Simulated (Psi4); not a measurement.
C₆H₄Cl, charge +1, singlet, geometry from GFN2-xTB (a state made from the parent by changing its charge); HF/STO-3G (Psi4 1.11).

Psi4 was given this input:
```
memory 2 GB

molecule {
1 1
  Cl    2.21538854   -0.59179109   -0.07399577
  C     0.57568193   -0.22849919   -0.01985174
  C    -0.53414813   -0.96643647    0.00858587
  C    -1.84875217   -0.83707027    0.05064389
  C    -2.23708185    0.51831555    0.07405887
  C    -1.23808198    1.47570333    0.05090725
  C     0.08872126    1.12867509    0.00665267
  H    -2.57663542   -1.63314657    0.06669040
  H    -3.29046697    0.75255226    0.10884933
  H    -1.50747463    2.52443241    0.06805584
  H     0.87493754    1.87248232   -0.01164834
}

set basis sto-3g
set scf_type mem_df

energy('scf')
print_variables()
```

The log (banner, timings and long lists left out):

```
   => Loading Basis Set <=

    Name: STO-3G
    Role: ORBITAL
    Keyword: BASIS

         ---------------------------------------------------------
                                   SCF
               by Justin Turney, Rob Parrish, Andy Simmonett
                          and Daniel G. A. Smith
                              RHF Reference
         ---------------------------------------------------------

  ==> Geometry <==

    Molecular point group: c1
    Full point group: C1

    Geometry (in Angstrom), charge = 1, multiplicity = 1:

       Center              X                  Y                   Z               Mass
    ------------   -----------------  -----------------  -----------------  -----------------
         CL           2.137954729122    -0.555195075299    -0.071276645494    34.968852682000
         C            0.498248119122    -0.191903175299    -0.017132615494    12.000000000000
         C           -0.611581940878    -0.929840455299     0.011304994506    12.000000000000
         C           -1.926185980878    -0.800474255299     0.053363014506    12.000000000000
         C           -2.314515660878     0.554911564701     0.076777994506    12.000000000000
         C           -1.315515790878     1.512299344701     0.053626374506    12.000000000000
         C            0.011287449122     1.165271104701     0.009371794506    12.000000000000
         H           -2.654069230878    -1.596550555299     0.069409524506     1.007825032230
         H           -3.367900780878     0.789148274701     0.111568454506     1.007825032230
         H           -1.584908440878     2.561028424701     0.070774964506     1.007825032230
         H            0.797503729122     1.909078334701    -0.008929215494     1.007825032230

  Running in c1 symmetry.

  Rotational constants: A =      0.22015  B =      0.05069  C =      0.04120 [cm^-1]
  Rotational constants: A =   6599.79262  B =   1519.69741  C =   1235.26080 [MHz]
  Nuclear repulsion =  305.945052167152539

  Charge       = 1
  Multiplicity = 1
  Electrons    = 56
  Nalpha       = 28
  Nbeta        = 28

  ==> Algorithm <==

  SCF Algorithm Type is MEM_DF.
  DIIS enabled.
  MOM disabled.
  Fractional occupation disabled.
  Guess Type is SAD.
  Energy threshold   = 1.00e-06
  Density threshold  = 1.00e-06
  Integral threshold = 1.00e-12

  ==> Primary Basis <==

  Basis Set: STO-3G
    Blend: STO-3G
    Number of shells: 27
    Number of basis functions: 43
    Number of Cartesian functions: 43
    Spherical Harmonics?: true
    Max angular momentum: 1

   => Loading Basis Set <=

    Name: (STO-3G AUX)
    Role: JKFIT
    Keyword: DF_BASIS_SCF

  ==> Integral Setup <==

  SCF_SUBTYPE=INCORE selected. In-core MEM_DF algorithm will be used.
  Using in-core AOs.

  ==> MemDFJK: Density-Fitted J/K Matrices <==

    J tasked:                   Yes
    K tasked:                   Yes
    wK tasked:                   No
    Algorithm:                 Core
    Schwarz Cutoff:           1E-12
    Mask sparsity (%):       3.7858
    Fitting Condition:        1E-10

   => Auxiliary Basis Set <=

  Basis Set: (STO-3G AUX)
    Blend: DEF2-UNIVERSAL-JKFIT
    Number of shells: 212
    Number of basis functions: 650
    Number of Cartesian functions: 769
    Spherical Harmonics?: true
    Max angular momentum: 4

  Minimum eigenvalue in the overlap matrix is 1.6534830790E-01.
  Reciprocal condition number of the overlap matrix is 6.4076451578E-02.
    Using symmetric orthogonalization.

  ==> Pre-Iterations <==

  SCF Guess: Superposition of Atomic Densities via on-the-fly atomic UHF (no occupation information).

   -------------------------
    Irrep   Nso     Nmo
   -------------------------
     A         43      43
   -------------------------
    Total      43      43
   -------------------------

  ==> Iterations <==

                           Total Energy        Delta E     RMS |[F,P]|

   @DF-RHF iter SAD:  -677.47903028750363   -6.77479e+02   0.00000e+00
   @DF-RHF iter   1:  -680.82828594529792   -3.34926e+00   8.93160e-03 ADIIS/DIIS
   @DF-RHF iter   2:  -680.93121041605582   -1.02924e-01   4.26732e-03 ADIIS/DIIS
   @DF-RHF iter   3:  -680.95488074987713   -2.36703e-02   1.03135e-03 ADIIS/DIIS
   @DF-RHF iter   4:  -680.95683413535107   -1.95339e-03   2.94174e-04 ADIIS/DIIS
   @DF-RHF iter   5:  -680.95713990223385   -3.05767e-04   1.09213e-04 ADIIS/DIIS
   @DF-RHF iter   6:  -680.95717463041740   -3.47282e-05   3.84212e-05 DIIS
   @DF-RHF iter   7:  -680.95718087712328   -6.24671e-06   1.15148e-05 DIIS
   @DF-RHF iter   8:  -680.95718135334505   -4.76222e-07   5.06041e-06 DIIS
   @DF-RHF iter   9:  -680.95718145525734   -1.01912e-07   1.55141e-06 DIIS
   @DF-RHF iter  10:  -680.95718146583476   -1.05774e-08   4.55926e-07 DIIS
  Energy and wave function converged.

  ==> Post-Iterations <==

    Orbital Energies [Eh]
    ---------------------

    Doubly Occupied:

       1A   -103.991679     2A    -11.459183     3A    -11.403240
       4A    -11.348163     5A    -11.318229     6A    -11.318033
       7A    -11.298352     8A    -10.661064     9A     -8.105821
      10A     -8.098867    11A     -8.098786    12A     -1.421826
      13A     -1.319226    14A     -1.231442    15A     -1.202156
      16A     -1.052644    17A     -1.000058    18A     -0.902076
      19A     -0.855406    20A     -0.813648    21A     -0.788834
      22A     -0.781065    23A     -0.731345    24A     -0.718386
      25A     -0.656709    26A     -0.621831    27A     -0.575859
      28A     -0.526117

    Virtual:

      29A     -0.157444    30A     -0.024725    31A      0.003479
      32A      0.156115    33A      0.228799    34A      0.369036
      35A      0.375116    36A      0.463556    37A      0.486529
      38A      0.518734    39A      0.581916    40A      0.619365
      41A      0.719848    42A      0.831848    43A      0.850880

    Final Occupation by Irrep:
              A
    DOCC [    28 ]
    NA   [    28 ]
    NB   [    28 ]

  @DF-RHF Final Energy:  -680.95718146583476

   => Energetics <=

    Nuclear Repulsion Energy =            305.9450521671525394
    One-Electron Energy =               -1529.2043883561909752
    Two-Electron Energy =                 542.3021547232037847
    Total Energy =                       -680.9571814658347648

Computation Completed

Properties will be evaluated at   0.000000,   0.000000,   0.000000 [a0]

Properties computed using the SCF density matrix

 Multipole Moments:

 ------------------------------------------------------------------------------------
     Multipole            Electronic (a.u.)      Nuclear  (a.u.)        Total (a.u.)
 ------------------------------------------------------------------------------------

 L = 1.  Multiply by 2.5417464519 to convert [e a0] to [Debye]
 Dipole X            :          6.4145649           -8.3407355           -1.9261706
 Dipole Y            :         -4.0727473            3.9419176           -0.1308297
 Dipole Z            :         -0.2339384            0.2928888            0.0589504
 Magnitude           :                                                    1.9315084

 ------------------------------------------------------------------------------------

  Variable Map:
  ----------------------------------------------------------------------------
  "CURRENT ENERGY"           =>    -680.957181465835
  "CURRENT REFERENCE ENERGY" =>    -680.957181465835
  "DD SOLVATION ENERGY"      =>       0.000000000000
  "HF KINETIC ENERGY"        =>     669.977972838840
  "HF POTENTIAL ENERGY"      =>   -1350.935154304675
  "HF TOTAL ENERGY"          =>    -680.957181465835
  "HF VIRIAL RATIO"          =>       2.016387417306
  "NUCLEAR REPULSION ENERGY" =>     305.945052167153
  "ONE-ELECTRON ENERGY"      =>   -1529.204388356191
  "PCM POLARIZATION ENERGY"  =>       0.000000000000
  "PE ENERGY"                =>       0.000000000000
  "SCF ITERATION ENERGY"     =>    -680.957181465835
  "SCF ITERATIONS"           =>      10.000000000000
  "SCF TOTAL ENERGY"         =>    -680.957181465835
  "TWO-ELECTRON ENERGY"      =>     542.302154723204

  Array Variable Map:
  ----------------------------------------------------------------------------
  "CURRENT DIPOLE"           =>      -1.926170614141 ... 0.058950403916 1 by 3
  "SCF DIPOLE"               =>      -1.926170614141 ... 0.058950403916 1 by 3
  "SCF TOTAL ENERGIES"       =>    -677.479030287504 ... -680.957181465835 1 by 11
```
